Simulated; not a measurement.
Program: an electronic-structure code. Geometries: PBE0-D4/def2-TZVP. ΔE: electronic, gas phase. CCSD(T)/CBS is the MP2 limit (def2-TZVPP, def2-QZVPP) plus CCSD(T) − MP2 in def2-TZVPP, frozen cores. Functionals use def2-TZVPP. B3LYP here is the variant with VWN-RPA as its local correlation; programs differ in this. Each species was taken in one conformer, which may not be the lowest.

Reaction (substitution at a C–Si bond): `C#C[SiH2]CN` + `NCS` → `C#CSCN` + `NC[SiH3]`

CCSD(T)/CBS gives +53.0 kJ/mol.

**Question.** Another level gave +36.3 kJ/mol. Which?
A. B3LYP/def2-TZVPP
B. SCS-MP2/def2-TZVPP
C. r2SCAN-D4/def2-TZVPP
D. HF/def2-TZVPP

**Answer.** C. r2SCAN-D4 36.3, HF/def2-TZVPP 60.8, SCS-MP2/def2-TZVPP 50.6, B3LYP 41.1 kJ/mol.

Largest T1 diagnostic among the species: 0.013.

From PBE to PBE0 (25 % exact exchange), in def2-TZVPP and without D4, ΔE moves by +8.2 kJ/mol. In def2-TZVPP, CCSD(T) changes the Hartree–Fock value by −9.7 kJ/mol (the triples alone add −4.2 kJ/mol) and MP2 changes it by −13.5 kJ/mol.

CCSD(T)/CBS has its own doubt, a few kJ/mol and more with outer-core shells, so smaller differences from it don't rank the levels.

Wall-clock times of runs on species here (8 to 12 atoms): PBE0-D4/def2-TZVPP single point (4 runs), 1.7 to 3 s each; PBE0-D4/def2-TZVP vibrational analysis (3 runs), 53 s to 2.4 min each. They ran on 2 to 4 threads of Arm Neoverse V2 or Intel Xeon 6975P-C (where recorded). Some hosts were shared, so the times are rough. The program was a development build.
